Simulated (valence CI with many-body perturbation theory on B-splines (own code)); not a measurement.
Values are calculated unless marked as measured or tabulated.
**Level structure of Rf⁶⁵⁺**

Level of theory: configuration interaction combined with many-body perturbation theory (CI+MBPT): three valence electrons over a frozen Dirac-Fock core [Kr], radial functions for each j: 7 s, 7 p, 8 d, 6 f, 4 g, 1 h, with the one-electron correlation potential Σ1, the two-electron term Σ2, the three-electron term Σ3, Breit, model QED; selected CI, second order for the rest, scaled by the run's own slope (own B-spline code, finite nucleus).

No measured spectrum was set against this ion. As an estimate, large intervals hold to a few tenths of a per cent, small ones and those within an open d or f shell to about a per cent. The list stops below the first excitations out of the core. Only levels of the ground parity were solved; by the run's estimate the other parity begins above the list, which can be wrong where configurations are misplaced.

Levels 1 to 10 of 10, with energies above the lowest level, (4d3/2^3) J=3/2. "Leading %" is the weight of the configuration and term that name the level; weights of strongly mixed levels are sums over their largest components and can fall short, so below about 35 % the name and the second component can differ from the true leading terms, or belong to a minority configuration. In the jj column 3d3/2^4 stands for four electrons in 3d with j = 3/2.

| No. | Configuration | Term | J | E (cm⁻¹) | Leading % | g | Second component | Leading jj |
| --- | --- | --- | --- | --- | --- | --- | --- | --- |
| 1 | 4d3 | 2D | 3/2 | 0 | 43 | 0.761 | 38 % 4d3 4F | 4d3/2^3 (100 %) |
| 2 | 4d3 | 4F | 5/2 | 845240 | 78 | 1.060 | 20 % 4d3 2D | 4d3/2^2 4d5/2 (100 %) |
| 3 | 4d3 | 4P | 3/2 | 872270 | 38 | 1.147 | 35 % 4d3 4F | 4d3/2^2 4d5/2 (100 %) |
| 4 | 4d3 | 2H | 9/2 | 897670 | 50 | 1.019 | 40 % 4d3 2G | 4d3/2^2 4d5/2 (100 %) |
| 5 | 4d3 | 2G | 7/2 | 901140 | 51 | 1.026 | 25 % 4d3 2F | 4d3/2^2 4d5/2 (100 %) |
| 6 | 4d3 | 4P | 1/2 | 901380 | 55 | 1.763 | 45 % 4d3 2P | 4d3/2^2 4d5/2 (100 %) |
| 7 | 4d3 | 2D | 5/2 | 1026000 | 53 | 1.193 | 25 % 4d3 2F | 4d3/2^2 4d5/2 (99 %) |
| 8 | 4d3 | 4F | 7/2 | 1734200 | 74 | 1.141 | 24 % 4d3 2G | 4d3/2 4d5/2^2 (100 %) |
| 9 | 4d3 | 4F | 9/2 | 1762600 | 47 | 1.125 | 39 % 4d3 2H | 4d3/2 4d5/2^2 (100 %) |
| 10 | 4d3 | 4P | 3/2 | 1783800 | 40 | 1.088 | 36 % 4d3 2D | 4d3/2 4d5/2^2 (100 %) |

The ionisation energy to 4d2 3F_2 of the next ion comes out as 4579.3 eV (NIST: 4580 ± 30 eV (theoretical)). All 10 levels together are meant to be complete up to 1797600 cm⁻¹.

Run time: the calculation behind this took 36 s on one thread of Arm Neoverse V1. The host was shared with other jobs, which can slow a run.
